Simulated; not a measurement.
The gradient vanishes at this geometry of OH3 (point group D3h).

```xyz
4

O      0.0000     0.0000     0.0000
H     -0.5025     0.0000     0.8702
H     -0.5025     0.0000    -0.8702
H      1.0050     0.0000     0.0000
```
Charge 0, spin multiplicity 2.

Is this stationary point a minimum or a saddle point for Hartree-Fock/def2-TZVP, unrestricted as run? Give the evidence from the Hessian.

First-order saddle, 650i cm⁻¹. Harmonic wavenumbers (cm⁻¹): 650i, 1079, 1080, 2054, 2058, 2997. The lowest imaginary mode moves mainly H2, H3, H4. Stepping along it and relaxing lowers the energy by 11.16 kJ/mol: the bonds are kept, in a shape that is pyramidal, angles summing to 327° (that point against this one: sorted bond angles differing by up to 11°), and the point group is then C3v (minimum). At the final point <S²> = 0.75.
